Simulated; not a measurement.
Reactions of CH$_{6}$BFGe, SMILES `C[BH][GeH2][F]`.

Computed with an electronic-structure code on PBE0-D4/def2-TZVP structures; ΔE is electronic, products minus reactants. CCSD(T)/CBS adds triple-zeta CCSD(T) − MP2 to the extrapolated MP2 energy (def2 sets, frozen cores). This one scheme is used for every species, atoms too. Open shells (•) are unrestricted, without spin–orbit coupling. Spin–orbit coupling would lower the free atoms: a little for B, C, F; clearly for Ge. For Ge outer-core shells are correlated without core-valence functions, so the limit isn't a true one: a few kJ/mol of doubt a bond, and 10 to 20 or more in all where bonds break to atoms. Scalar relativity is left out up to krypton. One conformer a species, not always the lowest.

**Question.** Order these by ΔE at CCSD(T)/CBS, lowest first. (Best estimate.)
A. `C[BH][GeH2][F]` + NH₃ → `CBN` + `[F][GeH3]`
B. `C[BH][GeH2][F]` → B• + C• + F• + Ge• + 6 H•
C. `C[BH][GeH2][F]` + `CNCOC` → `CBCOC` + `C[NH][GeH2][F]`
D. `C[BH][GeH2][F]` + CH₄ → `C[BH][GeH2][CH3]` + H–F
E. `C[BH][GeH2][F]` + `[CH3][AlH][SiH2]C` → `C[BH][AlH][SiH2]C` + `[CH3][GeH2][F]`
F. `C[BH][GeH2][F]` + H₂ → `[BH2][GeH2][F]` + CH₄
G. `C[BH][GeH2][F]` + `B[O][Al]([OH])[F]` → `B[O][GeH2][F]` + `C[BH][Al]([OH])[F]`
H. `C[BH][GeH2][F]` → `FB[CH2][GeH3]`

**Answer.** A (-143.8 kJ/mol), H (-104.4 kJ/mol), C (-71.6 kJ/mol), F (-14.9 kJ/mol), E (+26.0 kJ/mol), D (+71.6 kJ/mol), G (+110.5 kJ/mol), B (+3391.4 kJ/mol).

Largest T1 diagnostic: 0.014, for B•.

Wall-clock times of runs on species here (2 to 15 atoms): PBE0-D4/def2-TZVP relaxation (19 runs), 0.15 s to 2.1 min each; PBE0-D4/def2-TZVP vibrational analysis (15 runs), 0.15 s to 2.6 min each. They ran on 2 to 4 threads of various AMD EPYC and Arm Neoverse processors (where recorded). Some hosts were shared, and the program was a development build.
